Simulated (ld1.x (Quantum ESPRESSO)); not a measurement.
**polonium: TM pseudisation with PBE, fully relativistic reference atom.**

```json
{"Element": "Po (Z = 84)", "Generator": "ld1.x (Quantum ESPRESSO) 7.5", "Type": "norm-conserving Troullier–Martins (Kleinman–Bylander form)", "Functional": "PBE", "Relativity": "fully relativistic", "Frozen core": "[Xe] 4f14 5d10", "Valence charge": "6", "Reference configuration": "6s2 6p4", "Partial waves": "6s (bound): rc 1.80 bohr; 6p (bound): rc 1.05 bohr; 6d channel at 0.1 Ry: rc 1.70 bohr", "Local potential": "all-electron potential smoothed inside 1.20 bohr (lloc = -1)", "Core correction": "none"}
```

Open shells are filled in proportion to 2j + 1 (rel_dist='average').

All-electron outer shells of the reference configuration (PBE, scalar-relativistic, ld1.x):

```json
{"shell": "5p", "level (eV)": "-106.19", "outermost node (bohr)": "0.47", "outermost maximum (bohr)": "0.83"}
{"shell": "5d", "level (eV)": "-33.23", "outermost node (bohr)": "0.50", "outermost maximum (bohr)": "0.99"}
{"shell": "6s", "level (eV)": "-16.91", "outermost node (bohr)": "0.96", "outermost maximum (bohr)": "1.79"}
{"shell": "6p", "level (eV)": "-5.62", "outermost node (bohr)": "1.11", "outermost maximum (bohr)": "2.30"}
```

(1) Does the generator finish with these settings?

Answers

(1) No. ld1.x (Quantum ESPRESSO) 7.5 stopped with "run_pseudo: Errors in PS-KS equation": the pseudo-atom solver did not find the valence states with the expected number of nodes, which is the usual sign of a ghost state. The 6p radius of 1.05 bohr lies inside the outermost node of the all-electron wave at 1.11 bohr. Before that it printed "Warning: n=2, l=1 expected 0 nodes, found 2".

Timing: the run behind this lasted 4.6 s of wall time on one thread (processor not recorded).
